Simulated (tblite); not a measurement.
Species: C4H7N2P.
Structure used (GFN2-xTB), in Å, numbered top down from 1:
```xyz
14
C4H7N2P angstrom
C     -1.891    0.699    0.055
C     -1.137   -0.633    0.071
C      0.333   -0.411    0.187
N      1.061   -0.136   -0.914
N      2.350    0.097   -0.748
C      2.655    0.013    0.519
P      1.326   -0.376    1.607
H     -1.586    1.305   -0.796
H     -2.962    0.527   -0.008
H     -1.680    1.256    0.965
H     -1.475   -1.227    0.922
H     -1.356   -1.190   -0.845
H      0.685   -0.104   -1.852
H      3.675    0.179    0.815
```

All values are computed: GFN2-xTB (tblite) harmonic vibrations without scaling, gas phase. The method is semi-empirical: single wavenumbers can be off by several per cent or more. One conformer, not necessarily the lowest.

Harmonic wavenumbers (cm⁻¹): 40.1, 138.6, 195.5, 304.7, 316.0, 504.0, 548.6, 584.0, 627.3, 731.0, 762.9, 808.7, 820.6, 888.0, 1005.3, 1042.4, 1074.3, 1120.0, 1186.1, 1213.3, 1259.0, 1287.4, 1319.0, 1407.3, 1414.3, 1457.8, 1474.4, 1495.9, 1501.0, 2948.6, 2992.7, 3029.8, 3038.5, 3040.8, 3125.6, 3390.6.

A = 4265, B = 1774, C = 1384 MHz; mass 114.035 u (most abundant isotopes); point group C1, symmetry number 1.

Q: What is the zero-point energy?

A: ½Σν̃ = 24047 cm⁻¹ = 68.75 kcal/mol.

Q: Entropy at 298.15 K, 1 bar (ideal gas, RRHO, classical rotation)?

A: Translation 40.14, rotation 27.82, vibration 16.65: S = 84.6 cal/(mol K).

Q: And Cp and H(298.15 K) − H(0)?

A: Cp = 27.35 cal/(mol K), of which vibrations give 19.40 (their classical limit is 36 R = 71.5); H(298.15 K) − H(0) = 5.03 kcal/mol without the zero-point energy, 2.66 from vibrations.

Q: How do the functions run with temperature in this model?

A: 
```json
{"T (K)": "50", "S (cal/(mol K))": "55.8", "Cp (cal/(mol K))": "10.6", "H − H(0) (kcal/mol)": "0.46", "G − H(0) (kcal/mol)": "-2.33", "ln q(vib)": "0.40"}
{"T (K)": "100", "S (cal/(mol K))": "64.1", "Cp (cal/(mol K))": "13.5", "H − H(0) (kcal/mol)": "1.06", "G − H(0) (kcal/mol)": "-5.34", "ln q(vib)": "1.06"}
{"T (K)": "373.15", "S (cal/(mol K))": "91.4", "Cp (cal/(mol K))": "33.1", "H − H(0) (kcal/mol)": "7.30", "G − H(0) (kcal/mol)": "-26.79", "ln q(vib)": "5.04"}
{"T (K)": "500", "S (cal/(mol K))": "102.3", "Cp (cal/(mol K))": "41.4", "H − H(0) (kcal/mol)": "12.05", "G − H(0) (kcal/mol)": "-39.08", "ln q(vib)": "7.07"}
{"T (K)": "750", "S (cal/(mol K))": "121.4", "Cp (cal/(mol K))": "52.9", "H − H(0) (kcal/mol)": "23.95", "G − H(0) (kcal/mol)": "-67.10", "ln q(vib)": "11.14"}
{"T (K)": "1000", "S (cal/(mol K))": "137.7", "Cp (cal/(mol K))": "60.1", "H − H(0) (kcal/mol)": "38.14", "G − H(0) (kcal/mol)": "-99.54", "ln q(vib)": "15.06"}
```

q(vib) and H(0) count from the zero-point level.

Q: What must be added to the electronic energy to get the Gibbs energy at 298.15 K and 1 bar?

A: ZPE + [H(298.15 K) − H(0)] − T·S = 68.75 + 5.03 − 25.23 = 48.55 kcal/mol.

Hindered rotation and anharmonicity are outside this model. Other conformers, if any are populated, would add a mixing term that is left out. The structure is chiral; the term R ln 2 for an equal mix with its mirror image is left out.
